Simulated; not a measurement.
Reactions of BFH5InSSi (`B[SiH](F)[S][InH2]`).

Computed with an electronic-structure code on PBE0-D4/def2-TZVP structures; ΔE is electronic, products minus reactants. CCSD(T)/CBS adds triple-zeta CCSD(T) − MP2 to the extrapolated MP2 energy (def2 sets, frozen cores). This one scheme is used for every species, atoms too. For atomizations the MP2-based limit and the directly extrapolated one differ by several kJ/mol either way, and by 10 to 25 for some Ge, Se and Sn compounds, so smaller differences from it don't rank the levels. Functionals use def2-TZVPP. No spin–orbit coupling; open shells (•) take unrestricted orbitals. Spin–orbit coupling would lower the free atoms: a little for B, F, S, Si; strongly for In. def2 core potentials past Kr. Bonds to Br, In, Se are less sure, by a few kJ/mol each and by 10 to 20 or more in all where they break to atoms, as the def2 sets lack core-valence functions. Scalar relativity is left out up to krypton. Each species was taken in one conformer, which may not be the lowest. Close contacts that the SMILES don't draw, and that count in the energies: S···B 2.09 Å in `B[SiH](F)[S][InH2]`; S···B 2.08 Å in `B[SiH](F)S`; Se···B 2.25 Å in `B[SiH](F)[SeH]`; Br···B 2.66 Å in `B[SiH](F)Br`.

| reaction | r2SCAN-D4 (kcal/mol) | CCSD(T)/CBS(def2) (kcal/mol) |
| --- | --- | --- |
| `B[SiH](F)[S][InH2]` + H₂ → `[InH3]` + `B[SiH](F)S` | 28.8 | 32.0 |
| `B[SiH](F)[S][InH2]` + NH₃ → `B[SiH](N)F` + `[SH][InH2]` | 13.4 | 11.7 |
| `B[SiH](F)[S][InH2]` + HCl → `B[SiH](F)Cl` + `[SH][InH2]` | 3.6 | 2.6 |
| `B[SiH](F)[S][InH2]` + HCl → `[Cl][InH2]` + `B[SiH](F)S` | 0.2 | 3.6 |
| `B[SiH](F)[S][InH2]` → B• + F• + 5 H• + In• + S• + Si• | 734.5 | 729.5 |
| `B[SiH](F)[S][InH2]` + CH₃SH → `C[S][InH2]` + `B[SiH](F)S` | 9.5 | 12.2 |
| `B[SiH](F)[S][InH2]` + H₂Se → `[SeH][InH2]` + `B[SiH](F)S` | 2.7 | 5.4 |
| `B[SiH](F)[S][InH2]` + H₂Se → `B[SiH](F)[SeH]` + `[SH][InH2]` | 5.4 | 7.5 |
| `B[SiH](F)[S][InH2]` + HBr → `B[SiH](F)Br` + `[SH][InH2]` | 3.3 | 3.7 |
| `B[SiH](F)[S][InH2]` + H–F → `B[SiH](F)F` + `[SH][InH2]` | -5.3 | -6.3 |

Largest T1 diagnostic: 0.015, for In•.

Wall times of runs on species here (2 to 10 atoms): PBE0-D4/def2-TZVPP single point (19 runs), 0.05 to 6 s each; r2SCAN-D4/def2-TZVPP single point (19 runs), 0.2 to 10 s each; PBE0-D4/def2-TZVP relaxation (19 runs), 0.15 s to 1.8 min each; CCSD(T)/def2-TZVPP single point (19 runs), 0.1 s to 6.5 min each; PBE0-D4/def2-TZVP vibrational analysis (18 runs), 0.15 s to 3.7 min each. They ran on 2 to 4 threads of various AMD EPYC, Arm Neoverse and Intel Xeon processors (where recorded). Some hosts were shared, and the program was a development build.
